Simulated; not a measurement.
PBE exchange is replaced step by step with exact exchange (0 % is PBE, 25 % PBE0; no dispersion term), basis def2-SVP. System: WCp(NO)2(OMe) (C6H8N2O3W). The state is a singlet with charge 0. Geometry: PBE-D4/def2-SVP, each spin state at its own.

Geometry of the singlet:

```xyz
20

W    -0.436   -0.469   -0.334
C     0.285    0.867    1.547
C    -1.122    0.566    1.670
C    -1.807    1.215    0.598
C    -0.829    1.920   -0.194
C     0.448    1.702    0.402
H     1.079    0.531    2.225
H    -1.584   -0.040    2.458
H    -2.890    1.199    0.420
H    -1.031    2.516   -1.093
H     1.404    2.065    0.006
N    -1.756   -0.989   -1.522
O    -2.755   -1.190   -2.134
N    -0.437   -2.126    0.470
O    -0.538   -3.084    1.170
O     1.159   -0.477   -1.503
C     2.423   -0.950   -1.122
H     2.838   -0.416   -0.229
H     3.144   -0.801   -1.958
H     2.404   -2.040   -0.878
```

In the def2 sets W takes a core potential; there is no spin–orbit coupling. The restricted singlet is unstable towards broken spin symmetry in Hartree–Fock (as tested in another run); at PBE with 5 % exact exchange/def2-SVP, PBE with 10 % exact exchange/def2-SVP, PBE with 15 % exact exchange/def2-SVP, PBE with 35 % exact exchange/def2-SVP and others this wasn't settled. At PBE with 50 % exact exchange/def2-SVP the charge 0 triplet is spin-contaminated (final ⟨S²⟩ up to 2.23, 2.00 for a pure state).

```json
{"exact exchange (%)": "5", "HOMO (eV)": "-4.96", "LUMO (eV)": "-3.38", "gap (eV)": "1.59", "triplet − singlet (kJ/mol)": "73.1"}
{"exact exchange (%)": "15", "HOMO (eV)": "-5.47", "LUMO (eV)": "-3.06", "gap (eV)": "2.41", "triplet − singlet (kJ/mol)": "64.3"}
{"exact exchange (%)": "35", "HOMO (eV)": "-6.53", "LUMO (eV)": "-2.39", "gap (eV)": "4.14", "triplet − singlet (kJ/mol)": "44.3"}
{"exact exchange (%)": "50", "HOMO (eV)": "-7.35", "LUMO (eV)": "-1.83", "gap (eV)": "5.52", "triplet − singlet (kJ/mol)": "25.9"}
```

(1) Fit a straight line to the column «triplet − singlet (kJ/mol)» against the share of exact exchange and predict its value at 10 %.

Answers

(1) With x = exact exchange (%) and y = triplet − singlet (kJ/mol): mean x = 26.25, mean y = 51.9; Σ(x − x̄)(y − ȳ) = -1274, Σ(x − x̄)² = 1219; slope b = -1.045, intercept a = ȳ − b·x̄ = 79.33. The residuals of the fitted rows reach 1.5. At x = 10 the line gives 79.33 + (-1.045 × 10) = 68.9; the run gave 68.8, 0.1 less than the line.

Cost: 10 timed runs behind this (inputs of 20 atoms) took 1.8 to 6 s of wall time each (median 2.4 s), on one NVIDIA H100 GPU, with 2 threads of AMD EPYC 7R13. Launch command: `dft run in.yaml --threads 2 --pin off --events-out ev --progress --plain --max-ram 31744MiB --backend cuda --devices 0, --max-vram 18GiB`. The hosts and some GPUs were shared with other jobs. The program was a development build.
